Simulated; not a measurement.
A set of 12 reactions (ligand exchange), with CCSD(T)/CBS values in kJ/mol:

```csv
reaction,ΔE
`C[O][AlH][SeH]` + `N[SiH3]` → `[SiH3][NH][AlH][SeH]` + CH₃OH,28.0
`C[Se][GaH][Cl]` + PH₃ → `C[Se]P` + `[Cl][GaH2]`,94.3
`CN([SiH2]O)[SiH2]F` + `OCF` → `FCO[SiH2]F` + `CN[SiH2]O`,-22.4
`CO[SiH2]BO` + `CC(=O)O` → `CO[SiH2]OC(C)=O` + `BO`,-119.0
`C=C[CH2][Al]([F])[F]` + `[AlH2][SH]` → `[F][Al]([F])[S][AlH2]` + `C=CC`,-136.9
`C[CH2][Al]([OH])[Cl]` + H₂S → `[OH][Al]([SH])[Cl]` + `CC`,-117.9
`[O]=[Mo]([F])([F])([Cl])[Cl]` + HCl → `[O]=[Mo]([F])([Cl])([Cl])[Cl]` + H–F,-0.1
`CO[Si](O)(Cl)Cl` + H₂S → `CO[Si](S)(Cl)Cl` + H₂O,51.1
`C=C=C=[N][AlH2]` + `CC(=N)O` → `C/C(O)=[N]\[AlH2]` + `C=C=C=N`,23.8
`[CH3][Al]([Br])[Br]` + HCl → `[CH3][Al]([Cl])[Br]` + HBr,1.4
`[CH3][Sb]([OH])[GaH2]` + NH₃ → `[CH3][Sb]([NH2])[OH]` + `[GaH3]`,40.6
`[SiH3]S[SiH2]S` + HCl → `[SiH3]S[SiH2]Cl` + H₂S,-38.7
```

Program: an electronic-structure code. Geometries: PBE0-D4/def2-TZVP. ΔE: electronic, gas phase. CBS: MP2 limit from def2 TZ/QZ plus the TZ coupled-cluster correction, frozen cores. This one scheme is used for every species. DFT in def2-TZVPP. B3LYP here is the variant with VWN-RPA as its local correlation; programs differ in this. def2 core potentials past Kr. For Br, Ga, Mo, Sb, Se outer-core shells are correlated without core-valence functions, which leaves a few kJ/mol of doubt a bond. Scalar relativity is left out up to krypton. Each species was taken in one conformer, which may not be the lowest. Close contacts that the SMILES don't draw, and that count in the energies: Al···F 1.99 Å in `[F][Al]([F])[S][AlH2]`.

Task: Give the mean, mean absolute and largest difference (level minus CCSD(T)/CBS, kJ/mol) for: PBE-D4, r2SCAN-D4, PBE0-D4, B3LYP-D4, ωB97X-V, B2PLYP, PBE, HF/def2-TZVPP, MP2/def2-TZVPP, SCS-MP2/def2-TZVPP, CCSD(T)/def2-TZVPP, SCS-MP2/def2-QZVPP, HF/CBS(def2), CCSD/CBS(def2). (An estimate is asked.)

Result: Computed: 
```tsv
level	mean	mean absolute	largest
PBE-D4	4.4	7.7	25.8
r2SCAN-D4	2.2	4.0	16.5
PBE0-D4	2.9	4.9	16.7
B3LYP-D4	2.3	4.1	11.6
ωB97X-V	1.8	5.4	23.5
B2PLYP	1.1	4.2	9.2
PBE	4.5	7.5	27.9
HF/def2-TZVPP	-1.0	11.9	25.8
MP2/def2-TZVPP	-1.0	3.0	-12.3
SCS-MP2/def2-TZVPP	-0.8	3.1	-8.7
CCSD(T)/def2-TZVPP	1.6	2.0	7.2
SCS-MP2/def2-QZVPP	-2.0	3.6	-9.3
HF/CBS(def2)	-1.7	13.0	26.9
CCSD/CBS(def2)	0.1	1.7	4.4
```

The largest T1 diagnostic in the set is 0.024, for `[O]=[Mo]([F])([Cl])([Cl])[Cl]` (customary mark 0.02).

CCSD(T)/CBS is a level of theory with its own doubt, and the functionals carry their triple-zeta basis error, so these figures describe this set and don't rank the functionals.

Wall-clock times of runs on species here (2 to 15 atoms): PBE-D4/def2-TZVPP single point (44 runs), 0.2 to 5.5 s each on 2 to 4 threads, plus one NVIDIA H100 GPU for 4 of the runs; r2SCAN-D4/def2-TZVPP single point (44 runs), 0.45 to 9.5 s each on 2 to 4 threads, plus one NVIDIA H100 GPU for 4 of the runs; MP2/def2-QZVPP single point (30 runs), 2.8 to 31 s each on 2 to 4 threads, plus one NVIDIA H100 GPU for 5 of the runs; PBE0-D4/def2-TZVP vibrational analysis (35 runs), 0.8 s to 3.4 min each on 2 to 4 threads, plus one NVIDIA H100 GPU for 2 of the runs. They ran on various AMD EPYC, Arm Neoverse and Intel Xeon processors (where recorded). Some hosts and some GPUs were shared, so the times are rough. The program was a development build.
